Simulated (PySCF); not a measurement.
Unknowns

PySCF calculation with σ from GIAO-PBE0/pcSseg-1 and geometry: GFN2-xTB; fast rotation and ring inversion assumed for equivalent nuclei, no solvent, one conformer, non-relativistic.

Chemical shifts δ = σref − σ; ¹H (31.72 ppm), ¹³C (186.93 ppm) against TMS, all at this level. Where no couplings were computed, multiplicities follow the n + 1 count of equivalent neighbours, and m marks all less simple cases (inequivalent or close neighbours, rings, F or P nearby). Shifts are as computed. Against solution values, carbons near 30 ppm lie about +3 ppm off and those near 130 ppm about +5 ppm. Of 1211 compounds with measured shifts, 218 miss one by over three times the rms of a fit or turn the order of signals round; such compounds aren't used in these exercises.

Problem. C$_{8}$H$_{14}$OSi. ¹H NMR (400 MHz, computed): δ 3.93 (m, 1H), 3.42 (q, 2H), 2.06 (s, 1H), 1.84 (m, 2H), 1.82 (m, 2H), 1.26 (t, 3H), 0.40 (s, 3H). ¹³C{¹H} NMR (computed): δ 103.9 (CH), 91.6 (C), 74.4 (CH), 67.1 (CH2), 28.3 (CH2), 18.1 (CH3), -0.1 (CH3). What is it?

Solution. SMILES C#C[Si@]1(C)C[C@H](OCC)C1. The formula gives 3 degrees of unsaturation (1 ring in the answer). 7 carbon signals for 8 carbons: some carbons are equivalent by symmetry or fast rotation. Carbon types of the structure: 1 × C, 2 × CH, 3 × CH2, 2 × CH3, which accounts for all hydrogens. δC 103.9: terminal alkyne carbon; the triple bond shields along its axis, which puts it between sp3 and sp2 carbons. δC 91.6: alkyne carbon; sp carbons lie upfield of alkene carbons because the cylindrical π system leaves one tensor component strongly shielded. δC 74.4: sp3 CH bonded to O; pulled downfield by the heteroatom. δC 67.1: sp3 CH2 bonded to O; pulled downfield by the heteroatom.

The shifts were computed for this structure.

Problem. C$_{5}$H$_{9}$NSi. ¹H NMR (500 MHz, computed): δ 7.97 (q, 1H), 7.54 (m, 1H), 6.50 (m, 1H), 5.25 (m, 1H), 5.07 (m, 1H), 4.38 (m, 1H), 2.08 (d, 3H). ¹³C{¹H} NMR (computed): δ 169.3 (CH), 155.4 (CH), 145.3 (CH), 64.1 (CH), 27.7 (CH3). What is it?

Solution. `C/C=N/[C@@H]1C=C[SiH2]1`. The formula gives 3 degrees of unsaturation (1 ring in the answer). 5 carbon signals for 5 carbons: no two carbons are equivalent. Carbon types of the structure: 4 × CH, 1 × CH3, leaving 2 H on heteroatoms. δC 169.3, 145.3: alkene CH. δC 155.4: C=N carbon. δC 64.1: allylic sp3 CH bonded to N and Si; deshielded by the electronegative neighbour. δH 7.54, 6.50: hydrogen on an alkene CH; a vinylic proton, deshielded by the sp2 carbon and the C=C anisotropy.

This is the structure that produced the data.

Of two timed runs behind this (PBE0/pcSseg-1 NMR shielding; inputs of 16 to 24 atoms), the shorter took 39 s of wall time and the longer 4.1 min, on one thread of Arm Neoverse N1 or Intel Xeon at 2.5 GHz. The hosts were shared with other jobs, which can slow a run.
